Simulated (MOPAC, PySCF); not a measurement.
[Zr(Cl)3(N(CH3)2)], neutral singlet in the gas phase. 

Cartesian coordinates (Å):
```xyz
13

Zr    -0.1746     0.0669     0.2102
Cl     1.1716     1.8699     0.9308
Cl    -0.1411    -0.0876    -2.1527
Cl     0.3593    -2.0211     1.1798
N     -2.0728     0.4940     0.6820
C     -3.0851    -0.5384     0.8761
C     -2.5858     1.8591     0.7257
H     -3.5677    -0.4461     1.8772
H     -3.8830    -0.4726     0.1001
H     -2.6320    -1.5497     0.8151
H     -3.3633     2.0234    -0.0564
H     -3.0402     2.0869     1.7183
H     -1.7696     2.5916     0.5554
```
Charge 0, multiplicity 1.

All levels are single points at this geometry (BP86-D3(BJ)/def2-SVP); Pople sets use spherical d functions. Orbital energies aren't observables, and empty levels follow the basis.

BP86/6-31G* (LANL2DZ on Zr) in PySCF gives dipole (D) = 4.28.

Problem. Estimate the dipole (D) from each of these levels: TPSSh-D3(BJ)/def2-TZVP in PySCF; B3LYP/LANL2DZ in PySCF; M06-2X/6-31G* (LANL2DZ on Zr) in PySCF; PBE/6-31G* (LANL2DZ on Zr) in PySCF; PM7 in MOPAC.

Solution. 
```csv
level,dipole (D)
TPSSh-D3(BJ)/def2-TZVP in PySCF,3.54
B3LYP/LANL2DZ in PySCF,4.79
M06-2X/6-31G* (LANL2DZ on Zr) in PySCF,4.39
PBE/6-31G* (LANL2DZ on Zr) in PySCF,4.27
PM7 in MOPAC,4.31
```
